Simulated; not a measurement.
Computed with an electronic-structure code on PBE0-D4/def2-TZVP structures; ΔE is electronic, products minus reactants. CBS: MP2 limit from def2 TZ/QZ plus the TZ coupled-cluster correction, frozen cores. This one scheme is used for every species. Functionals use def2-TZVPP. One conformer a species, not always the lowest.

Reaction (substitution at a C–B bond): `CSCB(N)F` + H₂S → `CSCS` + `NBF`

```csv
level,ΔE (kJ/mol),difference from CCSD(T)/CBS
PBE-D4,50.0,-4.6
ωB97X-V,55.4,0.8
r2SCAN,55.4,0.8
PBE0,54.2,-0.4
HF/def2-TZVPP,56.8,2.2
MP2/def2-TZVPP,53.6,-1.0
SCS-MP2/def2-TZVPP,52.2,-2.4
CCSD(T)/def2-TZVPP,57.5,2.9
MP2/def2-QZVPP,51.9,-2.7
CCSD/CBS(def2),56.4,1.8
CCSD(T)/CBS,54.6,0
```

Largest T1 diagnostic among the species: 0.012.

From PBE to PBE0 (25 % exact exchange), in def2-TZVPP and without D4, ΔE moves by +4.5 kJ/mol.

CCSD(T)/CBS has its own doubt, a few kJ/mol and more with outer-core shells, so smaller differences from it don't rank the levels.

Wall times of runs on species here: CCSD(T)/def2-QZVPP single point (2 runs), 8 s to 2.8 min each. They ran on 2 threads (processor not recorded). Development build of the program.
